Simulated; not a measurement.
Hg3+, configuration [Kr] 4d10 4f14 5s1.75 5p6 5d9 6p0.25 (fractional occupations, a model configuration). Method: Dirac Kohn-Sham, PBE, spin-unpolarised, spherical densities, point nucleus; open shells are shared between the two j in proportion to 2j + 1; computed with a radial shooting solver on a logarithmic mesh with Libxc functionals.

Normalised radial functions P(r) = r R(r) (large component), r in bohr:

| r | 5p1/2 | 5p3/2 | 6p1/2 |
|---|---|---|---|
| 0.00246 | 0.0270 | 0.0081 | 0.0095 |
| 0.002864 | 0.0322 | 0.0106 | 0.0114 |
| 0.003308 | 0.0380 | 0.0137 | 0.0134 |
| 0.003851 | 0.0454 | 0.0179 | 0.0160 |
| 0.004483 | 0.0544 | 0.0234 | 0.0192 |
| 0.005219 | 0.0652 | 0.0303 | 0.0230 |
| 0.006075 | 0.0782 | 0.0392 | 0.0276 |
| 0.007073 | 0.0937 | 0.0503 | 0.0331 |
| 0.008234 | 0.1119 | 0.0641 | 0.0395 |
| 0.009585 | 0.1330 | 0.0809 | 0.0470 |
| 0.01116 | 0.1573 | 0.1013 | 0.0555 |
| 0.01299 | 0.1843 | 0.1253 | 0.0650 |
| 0.01512 | 0.2135 | 0.1529 | 0.0753 |
| 0.01761 | 0.2437 | 0.1835 | 0.0860 |
| 0.0205 | 0.2728 | 0.2159 | 0.0962 |
| 0.02386 | 0.2978 | 0.2479 | 0.1050 |
| 0.02778 | 0.3144 | 0.2761 | 0.1109 |
| 0.03234 | 0.3175 | 0.2958 | 0.1119 |
| 0.03765 | 0.3009 | 0.3011 | 0.1060 |
| 0.04383 | 0.2587 | 0.2852 | 0.0910 |
| 0.05102 | 0.1862 | 0.2415 | 0.0653 |
| 0.0594 | 0.0825 | 0.1658 | 0.0286 |
| 0.06915 | -0.0476 | 0.0579 | -0.0174 |
| 0.07986 | -0.1836 | -0.0676 | -0.0654 |
| 0.09297 | -0.3195 | -0.2093 | -0.1132 |
| 0.1082 | -0.4184 | -0.3352 | -0.1476 |
| 0.126 | -0.4477 | -0.4129 | -0.1571 |
| 0.1467 | -0.3811 | -0.4105 | -0.1325 |
| 0.1708 | -0.2108 | -0.3073 | -0.0711 |
| 0.1988 | 0.0421 | -0.1067 | 0.0191 |
| 0.2314 | 0.3237 | 0.1560 | 0.1182 |
| 0.2694 | 0.5556 | 0.4149 | 0.1976 |
| 0.3136 | 0.6568 | 0.5892 | 0.2277 |
| 0.3651 | 0.5725 | 0.6089 | 0.1891 |
| 0.4251 | 0.2991 | 0.4430 | 0.0824 |
| 0.4948 | -0.1087 | 0.1155 | -0.0686 |
| 0.5761 | -0.5540 | -0.3003 | -0.2226 |
| 0.6707 | -0.9301 | -0.7045 | -0.3325 |
| 0.7807 | -1.1555 | -1.0042 | -0.3603 |
| 0.9089 | -1.1973 | -1.1417 | -0.2887 |
| 1.058 | -1.0758 | -1.1089 | -0.1260 |
| 1.232 | -0.8515 | -0.9447 | 0.0963 |
| 1.434 | -0.5968 | -0.7134 | 0.3334 |
| 1.669 | -0.3698 | -0.4784 | 0.5396 |
| 1.928 | -0.2083 | -0.2924 | 0.6730 |
| 2.245 | -0.0989 | -0.1527 | 0.7285 |
| 2.613 | -0.0401 | -0.0689 | 0.6949 |
| 3.042 | -0.0136 | -0.0263 | 0.5894 |
| 3.541 | -0.0037 | -0.0083 | 0.4428 |
| 4.123 | -0.0008 | -0.0021 | 0.2912 |
| 4.799 | -0.0001 | -0.0004 | 0.1649 |
| 5.587 | 0.0000 | -0.0001 | 0.0789 |
| 6.505 | 0.0000 | 0.0000 | 0.0312 |
| 7.572 | 0.0000 | 0.0000 | 0.0099 |
| 8.815 | 0.0000 | 0.0000 | 0.0024 |

5p1/2: eigenvalue -116.00 eV, 3 radial nodes at r = 0.0656, 0.194, 0.477 bohr, <r> = 0.966 bohr, 90 % of the charge inside 1.39 bohr. 5p3/2: eigenvalue -97.428 eV, 3 radial nodes at r = 0.0741, 0.212, 0.517 bohr, <r> = 1.06 bohr, 90 % of the charge inside 1.53 bohr. 6p1/2: eigenvalue -26.383 eV, 4 radial nodes at r = 0.0655, 0.193, 0.463, 1.16 bohr, <r> = 2.57 bohr, 90 % of the charge inside 3.69 bohr.

The calculation behind this needed 0.21 s on one thread (processor not recorded).
